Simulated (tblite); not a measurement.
Compound: C₅H₄ClN.
InChI=1S/C5H4ClN/c6-5-2-1-3-7-4-5/h1-4H

Level: GFN2-xTB in tblite, geometry and Hessian alike; calculated harmonic values, unscaled, isolated species. Errors from tens to a few hundred cm⁻¹ against measured bands are possible.

Harmonic wavenumbers (cm⁻¹): 170.6, 269.1, 367.3, 396.5, 435.2, 593.7, 678.2, 707.2, 780.6, 896.2, 911.1, 924.0, 988.6, 1089.3, 1118.5, 1130.4, 1189.4, 1250.3, 1277.2, 1390.3, 1428.7, 1556.7, 1563.7, 3071.6, 3073.8, 3088.9, 3100.0.

A = 5938, B = 1613, C = 1269 MHz; mass 113.003 u (most abundant isotopes); point group Cs, symmetry number 1.

What is the zero-point energy?

Half the sum of the wavenumbers: 16724 cm⁻¹ = 200.06 kJ/mol.

Entropy at 350 K, 1 bar (ideal gas, RRHO, classical rotation)?

Translation 171.15, rotation 117.78, vibration 49.19: S = 338.1 J/(mol K).

And Cp and H(350 K) − H(0)?

Cp = 110.02 J/(mol K), of which vibrations give 76.77 (their classical limit is 27 R = 224.5); H(350 K) − H(0) = 22.64 kJ/mol without the zero-point energy, 11.00 from vibrations.

What must be added to the electronic energy to get the Gibbs energy at 350 K and 1 bar?

ZPE + [H(350 K) − H(0)] − T·S = 200.06 + 22.64 − 118.34 = 104.36 kJ/mol.

Which modes carry the vibrational entropy at 350 K?

170.6 cm⁻¹: 11.43; 269.1 cm⁻¹: 7.89; 367.3 cm⁻¹: 5.64; 396.5 cm⁻¹: 5.12; 435.2 cm⁻¹: 4.51; 593.7 cm⁻¹: 2.69 J/(mol K); the other 21 give 11.92 together.

Hindered rotation and anharmonicity are outside this model.

The GFN2-xTB harmonic vibrations run behind this (11 atoms in its input) took 0.3 s of wall time on one thread of Arm Neoverse V1. The host was shared, so the time is rough.
